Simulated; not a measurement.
Species: Es IX. Configuration: [Hg] 5f(5/2: 6, 7/2: 0) 6p(1/2: 2, 3/2: 3) (not the ground configuration). All-electron calculation, Dirac Kohn-Sham, BLYP, spin-unpolarised, spherical densities, finite nucleus; Fermi nuclear charge, rms radius 5.85 fm (estimated from 0.836 A^(1/3) + 0.57 fm). Program: a radial shooting solver on a logarithmic mesh with Libxc functionals.

Normalised radial functions P(r) = r R(r) (large component), r in bohr:

| r | 5f7/2 |
|---|---|
| 0.001208 | 0.0000 |
| 0.001611 | 0.0000 |
| 0.002148 | 0.0000 |
| 0.002865 | 0.0000 |
| 0.003821 | 0.0000 |
| 0.005097 | 0.0000 |
| 0.006798 | 0.0000 |
| 0.009067 | 0.0001 |
| 0.01209 | 0.0004 |
| 0.01613 | 0.0012 |
| 0.02151 | 0.0033 |
| 0.02869 | 0.0087 |
| 0.03827 | 0.0218 |
| 0.05145 | 0.0527 |
| 0.06862 | 0.1144 |
| 0.09153 | 0.2234 |
| 0.1221 | 0.3811 |
| 0.1628 | 0.5435 |
| 0.2172 | 0.6019 |
| 0.2896 | 0.4215 |
| 0.3863 | -0.0400 |
| 0.5152 | -0.6286 |
| 0.6872 | -1.0488 |
| 0.9166 | -1.0941 |
| 1.222 | -0.8209 |
| 1.63 | -0.4461 |
| 2.175 | -0.1647 |
| 2.9 | -0.0369 |
| 3.869 | -0.0041 |

5f7/2 (empty): eigenvalue -120.98 eV, 1 radial node at r = 0.378 bohr, <r> = 0.965 bohr, 90 % of the charge inside 1.46 bohr.

The calculation behind this took 0.17 s of wall time on one thread (processor not recorded).
